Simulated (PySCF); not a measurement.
## [Eu(COT)2]− at several levels of theory

Computed with PySCF 2.14.0 (density fitting, no spin-orbit coupling) at the geometry relaxed with PBE0:

```xyz
33
[Eu(COT)2]− (singlet in the valence; each metal's 4f electrons, 6 of them, lie in its core potential, out of spins and levels)
Eu    0.0000    0.0000    0.0000
C     1.7835    0.4795    2.0001
C     0.9220    1.6002    2.0002
C    -0.4795    1.7835    2.0001
C    -1.6002    0.9220    2.0002
C    -1.7835   -0.4795    2.0001
C    -0.9220   -1.6002    2.0002
C     0.4795   -1.7835    2.0001
C     1.6002   -0.9220    2.0002
H     2.8366    0.7626    1.9045
H     1.4665    2.5450    1.9051
H    -0.7626    2.8366    1.9045
H    -2.5450    1.4665    1.9051
H    -2.8366   -0.7626    1.9045
H    -1.4665   -2.5450    1.9051
H     0.7626   -2.8366    1.9045
H     2.5450   -1.4665    1.9051
C     1.7835   -0.4795   -2.0001
C     0.9220   -1.6002   -2.0002
C    -0.4795   -1.7835   -2.0001
C    -1.6002   -0.9220   -2.0002
C    -1.7835    0.4795   -2.0001
C    -0.9220    1.6002   -2.0002
C     0.4795    1.7835   -2.0001
C     1.6002    0.9220   -2.0002
H     2.8366   -0.7626   -1.9045
H     1.4665   -2.5450   -1.9051
H    -0.7626   -2.8366   -1.9045
H    -2.5450   -1.4665   -1.9051
H    -2.8366    0.7626   -1.9045
H    -1.4665    2.5450   -1.9051
H     0.7626    2.8366   -1.9045
H     2.5450    1.4665   -1.9051
```

| level | basis | state | HOMO (eV) | gap (eV) | charge on Eu1 (e) | population of f-type functions on Eu1 (polarisation alone where 4f lies in the core) | dipole about the centre of mass (D) | largest force component (eV/Å) |
| --- | --- | --- | --- | --- | --- | --- | --- | --- |
| PBE0 | Eu lcecp-1-SVP with ECP52, C def2-SVP, H def2-SVP | singlet | -0.96 | 4.10 | 0.61 | 0.08 | 0.00 | 0.00 |
| B3LYP | the same | singlet | -0.75 | 3.71 | 0.31 | 0.08 | 0.00 | 0.15 |

In the lcecp rows the 4f levels are missing from HOMO and gap, and the state counts the valence alone.

Charges are Mulliken's, which hang on the basis. The relaxation used the grid (50, 194), these runs (75, 302) or, all-electron (x2c bases, spin-free X2C Hamiltonian), (99, 590).

**Question.** A further run in the first row's basis gives HOMO (eV) -2.24, gap (eV) 7.85, charge on Eu1 (e) 1.21, population of f-type functions on Eu1 (polarisation alone where 4f lies in the core) 0.07, dipole about the centre of mass (D) 0.00, largest force component (eV/Å) 0.39. Which level was it?
A. PBE
B. BLYP
C. HF

**Answer.** C. The others give HOMO -0.18 eV (PBE); 0.04 eV (BLYP).

In the first row's basis the gap widens with exact exchange: 2.4 to 2.5 eV for BLYP, PBE (none); 3.7 to 4.1 eV for B3LYP, PBE0 (a fixed share); 7.9 eV for Hartree–Fock (rising or full at long range).

An lcecp potential fixes the number of 4f electrons, so in runs with it no electron can move into or out of that shell.

The highest filled level of some runs lies above zero, as often for anions with such functionals and bases.

Cost: 5 timed runs behind this (inputs of 33 atoms) needed 34 to 58 s of wall time each (median 42 s), on 8 threads of Arm Neoverse V2. The hosts were shared, so the times are rough.
